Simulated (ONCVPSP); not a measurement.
Transferability test, ONCV potential for chromium (Cr)

* Element: chromium
* Generator: ONCVPSP 4.0.1
* Type: optimised norm-conserving Vanderbilt (ONCV)
* Functional: LDA (Perdew-Zunger)
* Relativity: scalar-relativistic
* Frozen core: [Ne]
* Valence charge: 14
* Reference configuration: 3s2 3p6 3d5.5 4s0.5
* Partial waves: 3s+4s: rc 1.55 bohr, ncon 4, nbas 8, qcut 6.7 1/bohr, 2 projectors; 3p: rc 1.50 bohr, ncon 5, nbas 9, qcut 10.6 1/bohr, 2 projectors, debl 3.9 Ha; 3d: rc 1.50 bohr, ncon 3, nbas 7, qcut 9 1/bohr, 1 projector
* Local potential: polynomial inside 1.00 bohr (lpopt 3, dvloc0 0 Ha)
* Core correction: Teter function, fcfact 5.5, rcfact 1.55

Energies are relative to the spin-unpolarised reference configuration 3s2 3p6 3d5.5 4s0.5; without spin polarisation the order of configurations can differ from experiment. Not all tests gave a result: 1 of 4 tests not solved or not reliable.

```json
{"valence configuration": "3s2 3p6 3d5 4s1", "charge": "0", "ΔE all-electron (eV)": "-0.715", "error AE − PS (meV)": "+1.7"}
{"valence configuration": "3s2 3p6 3d5 4s0", "charge": "+1", "ΔE all-electron (eV)": "6.426", "error AE − PS (meV)": "+0.6"}
{"valence configuration": "3s2 3p6 3d5 4s0 4p1", "charge": "0", "ΔE all-electron (eV)": "2.489", "error AE − PS (meV)": "+0.8"}
```

Levels in the configuration 3s2 3p6 3d5 4s1:

```json
{"level": "3s", "all-electron (eV)": "-73.560", "pseudo (eV)": "-73.558"}
{"level": "3p", "all-electron (eV)": "-45.348", "pseudo (eV)": "-45.356"}
{"level": "3d", "all-electron (eV)": "-3.131", "pseudo (eV)": "-3.134"}
{"level": "4s", "all-electron (eV)": "-4.199", "pseudo (eV)": "-4.201"}
```

Run time: the ONCVPSP run behind this took 3.4 s on one thread (processor not recorded).
